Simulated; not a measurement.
Reaction (redistribution): `B[CH2][Al]([OH])[Cl]` + `C=N[SiH](C)[SiH3]` → `B[SiH](C)N=C` + `[OH][Al]([Cl])[CH2][SiH3]`

Gas-phase electronic energies from the program, PBE0-D4/def2-TZVP geometries. CBS: MP2 limit from def2 TZ/QZ plus the TZ coupled-cluster correction, frozen cores. Functionals use def2-TZVPP. B3LYP here is the variant with VWN-RPA as its local correlation; programs differ in this. Each species was taken in one conformer, which may not be the lowest.

`B[CH2][Al]([OH])[Cl]`:

Cartesian coordinates in Å:
```
B 0.131 1.632 -0.376
C 0.982 0.383 -0.269
Al -0.277 -0.913 0.480
O -1.174 -1.876 -0.570
Cl -0.441 -1.184 2.550
H -0.526 1.840 -1.357
H 0.031 2.381 0.555
H 1.782 0.391 0.478
H 1.276 -0.100 -1.206
H -1.783 -2.555 -0.284
```

`C=N[SiH](C)[SiH3]`:

Cartesian coordinates in Å:
```
C 0.491 -2.004 -1.229
N 1.121 -1.023 -0.759
Si 0.413 0.511 -0.308
C -1.393 0.703 -0.775
Si 0.718 0.703 2.008
H -0.591 -2.009 -1.438
H 1.016 -2.937 -1.463
H 1.218 1.554 -1.002
H -1.538 0.592 -1.853
H -2.025 -0.029 -0.265
H -1.745 1.699 -0.493
H -0.028 -0.380 2.709
H 0.189 2.010 2.489
H 2.154 0.608 2.379
```

`B[SiH](C)N=C`:

Z-matrix (Å, degrees):
```
Si
C 1 1.872
N 1 1.750 2 107.5
B 1 2.008 2 112.3 3 -122.6
H 1 1.507 2 109.2 3 119.6
H 2 1.092 1 110.4 3 -60.0
H 2 1.092 1 110.6 3 -180.0
H 2 1.092 1 110.8 3 59.7
C 3 1.256 1 124.7 2 122.1
H 4 1.196 1 123.5 2 128.8
H 4 1.198 1 119.3 2 -52.9
H 9 1.103 3 124.1 1 -0.5
H 9 1.097 3 120.5 1 179.5
```

`[OH][Al]([Cl])[CH2][SiH3]`:

Cartesian coordinates in Å:
```
O -1.132 -1.656 1.740
Al -1.123 -0.877 0.244
Cl -2.953 -0.407 -0.674
C 0.552 -0.417 -0.588
Si 1.091 1.354 -0.328
H -1.931 -1.892 2.209
H 0.469 -0.591 -1.667
H 1.328 -1.081 -0.193
H 1.233 1.639 1.126
H 0.072 2.287 -0.881
H 2.394 1.641 -0.988
```

```tsv
level	ΔE (kcal/mol)	difference from CCSD(T)/CBS
PBE-D4	15.4	3.4
r2SCAN-D4	14.1	2.1
PBE0-D4	14.2	2.2
ωB97X-V	12.0	0.0
ωB97M-V	12.3	0.3
B2PLYP	12.4	0.4
r2SCAN	14.0	2.0
PBE0	13.9	1.9
B3LYP	12.6	0.6
HF/def2-TZVPP	8.4	-3.6
CCSD(T)/def2-TZVPP	12.1	0.1
HF/def2-QZVPP	8.3	-3.7
SCS-MP2/def2-QZVPP	11.0	-1.0
HF/CBS(def2)	8.3	-3.7
MP2/CBS(def2)	12.2	0.2
CCSD/CBS(def2)	11.2	-0.8
CCSD(T)/CBS	12.0	0
```

Largest T1 diagnostic among the species: 0.013.

From PBE to PBE0 (25 % exact exchange), in def2-TZVPP and without D4, ΔE moves by −1.1 kcal/mol. In def2-TZVPP, CCSD(T) changes the Hartree–Fock value by +3.6 kcal/mol (the triples alone add +0.8 kcal/mol) and MP2 changes it by +3.8 kcal/mol.

CCSD(T)/CBS has its own doubt, a few kJ/mol and more with outer-core shells, so smaller differences from it don't rank the levels.

Wall times of runs on species here (10 to 14 atoms): PBE-D4/def2-TZVPP single point (4 runs), 2 to 5.5 s each; r2SCAN-D4/def2-TZVPP single point (4 runs), 3.3 to 10 s each; wB97X-V/def2-TZVPP single point (4 runs), 5.5 to 18 s each; wB97M-V/def2-TZVPP single point (4 runs), 8 to 26 s each; PBE0-D4/def2-TZVP relaxation (4 runs), 23 to 77 s each; CCSD(T)/def2-TZVPP single point (4 runs), 78 s to 22 min each. They ran on 4 threads of various AMD EPYC and Arm Neoverse processors. The hosts were shared, and the program was a development build.
